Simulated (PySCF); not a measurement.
Cost against size for one kind of job: GIAO LC-wPBE/pcSseg-1 NMR shielding, non-relativistic, gas phase in PySCF 2.14.0, density-fitted response routines; work: shieldings. Hardware: an Arm Neoverse V1 with one thread, no GPU, shared host. Other jobs ran on the host; a repeat could differ by tens of per cent or more. Peak memory is the resident size of the whole Python process, interpreter and libraries included.

```json
{"species (SMILES)": "C[CH2][AlH][O]C", "atoms": "14", "electrons": "48", "basis functions": "137", "SCF cycles": "12", "wall time": "18 s", "peak memory": "0.72 GiB"}
{"species (SMILES)": "C=C(Cl)BBN", "atoms": "12", "electrons": "52", "basis functions": "139", "SCF cycles": "14", "wall time": "?", "peak memory": "?"}
{"species (SMILES)": "C=C(C#N)[SiH](F)F", "atoms": "10", "electrons": "60", "basis functions": "141", "SCF cycles": "14", "wall time": "19 s", "peak memory": "0.68 GiB"}
{"species (SMILES)": "N#CC[SiH2]S[SiH3]", "atoms": "13", "electrons": "70", "basis functions": "158", "SCF cycles": "14", "wall time": "33 s", "peak memory": "0.84 GiB"}
{"species (SMILES)": "N#C/C=[N]\\[GeH2][PH2]", "atoms": "11", "electrons": "78", "basis functions": "158", "SCF cycles": "14", "wall time": "?", "peak memory": "?"}
```

Task: Estimate the withheld figures.

Result: `C=C(Cl)BBN`: 21 s, 0.72 GiB; `N#C/C=[N]\[GeH2][PH2]`: 29 s, 0.89 GiB.
